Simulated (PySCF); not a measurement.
C2H4F2OSi, SMILES [SiH2]1C(F)(F)OC1. Heavy atoms are numbered as in [F:1][C:2]1([F:3])[O:4][CH2:5][SiH2:6]1. Hydrogens are named by the atom that carries them.

The structure is a stationary point at B3LYP-D3(BJ)/def2-SVP. This is a generated structure with no PubChem entry under its InChIKey; it may be hypothetical.

Method: PBE/def2-TZVP run with PySCF.

Atomic charges (e), one atom of each kind:

```
atom        meta-Löwdin  Mulliken
----------  -----------  --------
F1                -0.27     -0.15
C2                 0.47      0.26
O4                -0.35     -0.17
C5 (CH2)          -0.24     -0.16
Si6 (SiH2)         0.51      0.12
H on C5            0.13      0.12
H on Si6          -0.06      0.00
```

Computed Mayer and Wiberg (Löwdin basis) orders of the bonds:
```tsv
bond	Mayer	Wiberg
F1–C2	1.13	1.76
C2–F3	1.13	1.76
C2–O4	1.15	1.57
O4–C5	0.96	1.36
C2–Si6	0.97	0.99
C5–Si6	0.98	1.12
```
